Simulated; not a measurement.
Consider the redistribution: `[F][Zn][CH2]S` + `O[SiH3]` → `[F][ZnH]` + `[SiH3]OCS`.

Gas-phase electronic energies from the program, PBE0-D4/def2-TZVP geometries. CBS: MP2 limit from def2 TZ/QZ plus the TZ coupled-cluster correction, frozen cores. Functionals use def2-TZVPP. Scalar relativity is left out up to krypton. Each species was taken in one conformer, which may not be the lowest.

| level | ΔE (kJ/mol) | difference from CCSD(T)/CBS |
| --- | --- | --- |
| PBE-D4 | 59.7 | -8.8 |
| B97M-V | 51.5 | -17.0 |
| CAM-B3LYP-D4 | 52.2 | -16.3 |
| ωB97X-V | 54.8 | -13.7 |
| revPBE | 64.1 | -4.4 |
| PBE0 | 62.3 | -6.2 |
| r2SCAN0 | 61.6 | -6.9 |
| CCSD/def2-TZVPP | 60.8 | -7.7 |
| HF/CBS(def2) | 48.4 | -20.1 |
| CCSD/CBS(def2) | 67.6 | -0.9 |
| CCSD(T)/CBS | 68.5 | 0 |

Largest T1 diagnostic among the species: 0.018.

At CCSD(T), def2-SVP lies −24.0 kJ/mol from the extrapolated value and def2-TZVPP −6.8 kJ/mol. Leaving LDA and LC-ωPBE aside and taking each functional with its dispersion term where it has one, the values, not all of them listed here, spread over 13.5 kJ/mol, from B97M-V to PBE-QIDH. LDA lies −7.3 kJ/mol from PBE without D4. The D4 term adds −3.6 kJ/mol with B3LYP and −2.2 kJ/mol with PBE0; it sums over pairs of atoms, weighted by their polarisabilities, and B3LYP, whose exchange is more repulsive, gets the larger term.

B3LYP here is the variant with VWN-RPA as its local correlation; programs differ in this.

CCSD(T)/CBS has its own doubt, a few kJ/mol, so smaller differences from it don't rank the levels.

Wall-clock times of runs on species here (3 to 10 atoms): CCSD(T)/def2-SVP single point (2 runs), 0.4 to 2.5 s each on 2 threads; LC-wPBE/def2-TZVPP single point (3 runs), 0.91 to 2.1 s each on 2 to 4 threads; B97M-V/def2-TZVPP single point (4 runs), 2.1 to 8 s each on 2 to 4 threads; PBE0-D4/def2-TZVP vibrational analysis (4 runs), 9.5 to 97 s each on 2 to 4 threads. They ran on AMD EPYC 7R13 or Intel Xeon Platinum 8581C (where recorded). Some hosts were shared, and the program was a development build.
